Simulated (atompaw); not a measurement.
## Scattering properties, PAW (atompaw) potential for neptunium (Np)

```json
{
  "Element": "Np",
  "Generator": "atompaw 4.2.0.5",
  "Type": "PAW",
  "Functional": "PBEsol",
  "Relativity": "scalar-relativistic",
  "Frozen core": "[Xe] 4f14 5d10",
  "Valence charge": "15",
  "Reference configuration": "5f3 6s2 6p6 6d2 7s2 7p0",
  "Partial waves": "6s (bound); 7s (bound); 6p (bound); 7p (bound, empty); 6d (bound); 6d channel at 1.35 Ry; 5f (bound); 5f channel at -0.25 Ry",
  "Local potential": "troulliermartins scheme with l = 4 at 0.5 Ry, radius 2.70 bohr",
  "Core correction": "smooth core density matched at 2.50 bohr",
  "Augmentation charge": "sinc compensation charge, radius 2.60 bohr; PAW radius 2.80 bohr; waves and projectors: bloechl"
}
```

The phase is arctan(r·u′/u) with u = r·R(r), unwrapped; energies in Ry, scanned from -6 to 5 Ry. A pole is an energy at which the radial function vanishes at the test radius. The pseudo phase is shifted by a multiple of π to meet the all-electron one at the reference energy, and phase errors are pseudo minus all-electron; the curves can meet again beyond the range given. Levels narrower than the energy grid can be missing from the lists of poles.

Task: For each channel, where are the poles, and over which energies does the pseudopotential scatter like the atom?

Result:

```
channel  radius (bohr)  reference energy (Ry)  poles, all-electron      poles, pseudo  unbroken range about the reference energy with phases within 0.05 rad  phase error 1 Ry above the reference energy (rad)
      s           2.82                  -0.35          -3.80, 3.06  -3.81, 2.23, 4.68                                                              below 1.9                                             -0.021
      p           2.82                  -0.09                -1.60        -1.60, 4.23                                                              below 1.5                                             -0.004
      d           2.82                  -0.23                 1.00               1.00                                                              below 3.7                                             -0.000
      f           2.82                  -0.55          -0.44, 4.39        -0.44, 4.86                                                              below 1.6                                             +0.000
```

Phases in the p channel:

| E (Ry) | all-electron | pseudo |
| --- | --- | --- |
| -6.00 | 1.409 | 1.409 |
| -5.76 | 1.405 | 1.405 |
| -5.52 | 1.400 | 1.400 |
| -5.28 | 1.395 | 1.394 |
| -5.04 | 1.389 | 1.388 |
| -4.80 | 1.382 | 1.382 |
| -4.56 | 1.374 | 1.374 |
| -4.32 | 1.365 | 1.365 |
| -4.08 | 1.355 | 1.355 |
| -3.84 | 1.342 | 1.342 |
| -3.60 | 1.327 | 1.326 |
| -3.36 | 1.306 | 1.306 |
| -3.12 | 1.278 | 1.277 |
| -2.88 | 1.234 | 1.234 |
| -2.64 | 1.156 | 1.155 |
| -2.40 | 0.961 | 0.961 |
| -2.16 | 0.033 | 0.032 |
| -1.92 | -1.268 | -1.268 |
| -1.68 | -1.532 | -1.532 |
| -1.44 | -1.631 | -1.631 |
| -1.20 | -1.687 | -1.687 |
| -0.96 | -1.728 | -1.728 |
| -0.72 | -1.764 | -1.764 |
| -0.48 | -1.798 | -1.798 |
| -0.24 | -1.835 | -1.835 |
| 0.00 | -1.877 | -1.877 |
| 0.24 | -1.929 | -1.929 |
| 0.48 | -1.997 | -1.997 |
| 0.72 | -2.093 | -2.095 |
| 0.96 | -2.240 | -2.245 |
| 1.20 | -2.483 | -2.499 |
| 1.44 | -2.888 | -2.929 |
| 1.68 | -3.426 | -3.490 |
| 1.92 | -3.870 | -3.930 |
| 2.16 | -4.140 | -4.190 |
| 2.40 | -4.301 | -4.343 |
| 2.64 | -4.404 | -4.442 |
| 2.88 | -4.474 | -4.511 |
| 3.12 | -4.526 | -4.563 |
| 3.36 | -4.565 | -4.604 |
| 3.60 | -4.596 | -4.638 |
| 3.84 | -4.622 | -4.668 |
| 4.08 | -4.644 | -4.695 |
| 4.32 | -4.662 | -4.723 |
| 4.56 | -4.679 | -4.752 |
| 4.80 | -4.694 | -4.786 |

The atompaw run behind this took 10 s of wall time on one thread (processor not recorded).
